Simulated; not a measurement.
Sc V, 17 electrons, occupied as [Ne] 3s2 3p4.5 4f0.5 (fractional occupations, a model configuration). All-electron calculation, Dirac Kohn-Sham, BLYP, spin-unpolarised, spherical densities, finite nucleus; open shells fill j = l - 1/2 first; Fermi nuclear charge, rms radius 3.5459 fm. Program: a radial shooting solver on a logarithmic mesh with Libxc functionals.

Normalised radial functions P(r) = r R(r) (large component), r in bohr:

| r | 3p1/2 | 4f5/2 |
|---|---|---|
| 0.004668 | 0.0028 | 0.0000 |
| 0.006127 | 0.0046 | 0.0000 |
| 0.007978 | 0.0074 | 0.0000 |
| 0.01047 | 0.0121 | 0.0000 |
| 0.01374 | 0.0197 | 0.0000 |
| 0.0179 | 0.0315 | 0.0000 |
| 0.02349 | 0.0505 | 0.0000 |
| 0.03059 | 0.0786 | 0.0000 |
| 0.04015 | 0.1215 | 0.0000 |
| 0.0527 | 0.1825 | 0.0000 |
| 0.06862 | 0.2611 | 0.0000 |
| 0.09007 | 0.3591 | 0.0001 |
| 0.1173 | 0.4579 | 0.0003 |
| 0.154 | 0.5353 | 0.0007 |
| 0.2021 | 0.5422 | 0.0017 |
| 0.2631 | 0.4306 | 0.0039 |
| 0.3454 | 0.1601 | 0.0089 |
| 0.4533 | -0.2463 | 0.0195 |
| 0.5903 | -0.6730 | 0.0398 |
| 0.7748 | -0.9878 | 0.0785 |
| 1.009 | -1.0379 | 0.1417 |
| 1.324 | -0.8178 | 0.2405 |
| 1.738 | -0.4737 | 0.3717 |
| 2.263 | -0.1985 | 0.5039 |
| 2.971 | -0.0520 | 0.5765 |
| 3.9 | -0.0077 | 0.5201 |
| 5.078 | -0.0006 | 0.3444 |
| 6.665 | 0.0000 | 0.1454 |
| 8.679 | 0.0000 | 0.0361 |
| 11.39 | 0.0000 | 0.0041 |

3p1/2: eigenvalue -89.085 eV, 1 radial node at r = 0.388 bohr, <r> = 1.07 bohr, 90 % of the charge inside 1.62 bohr. 4f5/2: eigenvalue -17.937 eV, 0 radial nodes, <r> = 3.49 bohr, 90 % of the charge inside 5.16 bohr.

Run time: the calculation behind this took 0.11 s on one thread (processor not recorded).
